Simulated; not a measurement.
Values are calculated unless marked as measured or tabulated.
The bohrium ion Bh3+, 104 electrons, occupied as [Rn] 5f14 6d3 6f1 (not the ground configuration). Level of theory: Dirac Kohn-Sham, PBE, spin-unpolarised, spherical densities, point nucleus; open shells fill j = l - 1/2 first (a radial shooting solver on a logarithmic mesh with Libxc functionals).

Normalised radial functions P(r) = r R(r) (large component), r in bohr:

r            6s1/2    5f7/2    6f7/2
0.000652    0.0999   0.0000   0.0000
0.0008979   0.1174   0.0000   0.0000
0.001246    0.1364   0.0000   0.0000
0.001716    0.1544   0.0000   0.0000
0.002383    0.1694   0.0000   0.0000
0.003308    0.1761   0.0000   0.0000
0.004555    0.1681   0.0000   0.0000
0.006323    0.1363   0.0001   0.0000
0.008708    0.0740   0.0002   0.0000
0.01209    -0.0241   0.0007   0.0001
0.01678    -0.1427   0.0022   0.0003
0.02311    -0.2357   0.0067   0.0010
0.03208    -0.2343   0.0195   0.0029
0.04418    -0.0770   0.0514   0.0078
0.06133     0.1989   0.1258   0.0190
0.08514     0.3511   0.2684   0.0405
0.1172      0.1129   0.4709   0.0708
0.1628     -0.3709   0.6490   0.0969
0.2241     -0.3934   0.5920   0.0866
0.3111      0.2960   0.1225   0.0132
0.4319      0.6629  -0.6184  -0.0978
0.5948     -0.0950  -1.1384  -0.1626
0.8257     -1.0568  -1.1328  -0.1203
1.137      -1.0962  -0.7643   0.0157
1.579      -0.5403  -0.3612   0.2050
2.191      -0.1334  -0.1161   0.3972
3.018      -0.0156  -0.0238   0.5249
4.189      -0.0006  -0.0024   0.5096
5.769      0.0000  -0.0001   0.3259
8.008      0.0000  0.0000   0.1134
11.12      0.0000  0.0000   0.0166

6s1/2: eigenvalue -130.92 eV, 5 radial nodes at r = 0.0112, 0.0487, 0.127, 0.276, 0.579 bohr, <r> = 1.05 bohr, 90 % of the charge inside 1.48 bohr. 5f7/2: eigenvalue -67.252 eV, 1 radial node at r = 0.330 bohr, <r> = 0.840 bohr, 90 % of the charge inside 1.29 bohr. 6f7/2 (empty): eigenvalue -12.051 eV, 2 radial nodes at r = 0.324, 1.10 bohr, <r> = 4.00 bohr, 90 % of the charge inside 5.93 bohr.

Cost: the calculation behind this needed 0.31 s on one thread (processor not recorded).
